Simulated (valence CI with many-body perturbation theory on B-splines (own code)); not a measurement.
The numbers below are computed, except where a source is named.
From CI to CI+MBPT in Db⁶⁴⁺

Level of theory: configuration interaction combined with many-body perturbation theory (CI+MBPT): five valence electrons over a frozen Dirac-Fock core [Kr], radial functions for each j: 7 s, 7 p, 8 d, 6 f, 4 g, 1 h, with the one-electron correlation potential Σ1, the two-electron term Σ2, the three-electron term Σ3, Breit, model QED; selected CI, second order for the rest (own B-spline code, finite nucleus).

No measured spectrum was set against this ion. As an estimate, large intervals hold to a few tenths of a per cent, small ones and those within an open d or f shell to about a per cent. The list stops below the first excitations out of the core. Only levels of the ground parity were solved; by the run's estimate the other parity begins above the list, which can be wrong where configurations are misplaced.

Each rung adds one term. CI alone is the Dirac-Coulomb CI over the frozen core; QED comes last and gives the full result, which names the levels. Energies are above (4d3/2^4 4d5/2) J=5/2 on the same rung, in cm⁻¹.

Levels are named by their leading jj configuration (3d3/2^4 stands for four electrons in 3d with j = 3/2), which in mixed levels can hold well under half, so a name can repeat and another be missing. Letters in brackets count levels of one name in rising energy.

| Level | CI alone |
| --- | --- |
| (4d3/2^3 4d5/2^2) J=5/2 [a] | 847678 |
| (4d3/2^3 4d5/2^2) J=7/2 [a] | 910007 |
| (4d3/2^3 4d5/2^2) J=3/2 [a] | 916334 |
| (4d3/2^3 4d5/2^2) J=11/2 | 927364 |
| (4d3/2^3 4d5/2^2) J=9/2 | 952582 |
| (4d3/2^3 4d5/2^2) J=5/2 [b] | 970728 |
| (4d3/2^3 4d5/2^2) J=7/2 [b] | 992684 |
| (4d3/2^3 4d5/2^2) J=1/2 | 995441 |
| (4d3/2^3 4d5/2^2) J=3/2 [b] | 1087590 |
| (4d3/2^2 4d5/2^3) J=5/2 [a] | 1746270 |
| (4d3/2^2 4d5/2^3) J=7/2 | 1800190 |
| (4d3/2^2 4d5/2^3) J=11/2 | 1811760 |
| (4d3/2^2 4d5/2^3) J=9/2 | 1817680 |
| (4d3/2^2 4d5/2^3) J=13/2 | 1847380 |
| (4d3/2^2 4d5/2^3) J=1/2 | 1834480 |
| (4d3/2^2 4d5/2^3) J=3/2 | 1841930 |

(1) What do these energies become with core correlation, Breit and QED?

(2) How does the ionisation energy move along the ladder, and which term matters most?

## Answers

(1) (4d3/2^3 4d5/2^2) J=5/2 [a] 842911 (-4767); (4d3/2^3 4d5/2^2) J=7/2 [a] 899995 (-10012); (4d3/2^3 4d5/2^2) J=3/2 [a] 910090 (-6244); (4d3/2^3 4d5/2^2) J=11/2 911100 (-16264); (4d3/2^3 4d5/2^2) J=9/2 938524 (-14057); (4d3/2^3 4d5/2^2) J=5/2 [b] 959405 (-11322); (4d3/2^3 4d5/2^2) J=7/2 [b] 978931 (-13753); (4d3/2^3 4d5/2^2) J=1/2 985763 (-9678); (4d3/2^3 4d5/2^2) J=3/2 [b] 1078960 (-8625); (4d3/2^2 4d5/2^3) J=5/2 [a] 1735300 (-10973); (4d3/2^2 4d5/2^3) J=7/2 1783770 (-16420); (4d3/2^2 4d5/2^3) J=11/2 1789500 (-22267); (4d3/2^2 4d5/2^3) J=9/2 1797650 (-20029); (4d3/2^2 4d5/2^3) J=13/2 1819290 (-28086); (4d3/2^2 4d5/2^3) J=1/2 1820780 (-13703); (4d3/2^2 4d5/2^3) J=3/2 1830520 (-11410).

(2) CI alone 4408.9, + Σ1 4411.8, + Σ2 4415.9, + Σ3 4415.8, + Breit 4413.0, + QED 4413.0 eV. The largest step is Σ2, 4.1 eV. NIST lists 4411 ± 24 eV (theoretical).

The calculation behind this needed 2.9 min (wall time) on one thread of Arm Neoverse V1. The host was shared with other jobs.
